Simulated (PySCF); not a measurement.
Excitations are Tamm–Dancoff values on a coarser integration grid. The basis has no diffuse functions, so Rydberg states are missing or too high.

Z-matrix (Å, degrees):
```
C
N 1 1.3426
H 2 1.0051 1 122.22
H 2 1.0080 3 117.11 1 160.36
H 1 1.0889 2 114.22 3 -16.34
Si 1 1.7866 5 118.93 2 -167.91
N 6 1.7460 1 107.75 5 -171.52
H 7 1.0073 6 117.75 1 -135.98
H 7 1.0097 8 109.64 6 141.07
H 6 1.4945 7 115.12 8 104.97
```
Charge 0, multiplicity 1.

**Question.** What HOMO, brightest of the four lowest singlets (TDA) and HOMO–LUMO gap does PBE0-D4/def2-TZVP (PySCF 2.14.0) give?

**Answer.** 
The HOMO is -4.94 eV. The brightest of the four lowest singlets (TDA) is 5.25 eV and the HOMO–LUMO gap is 3.98 eV.
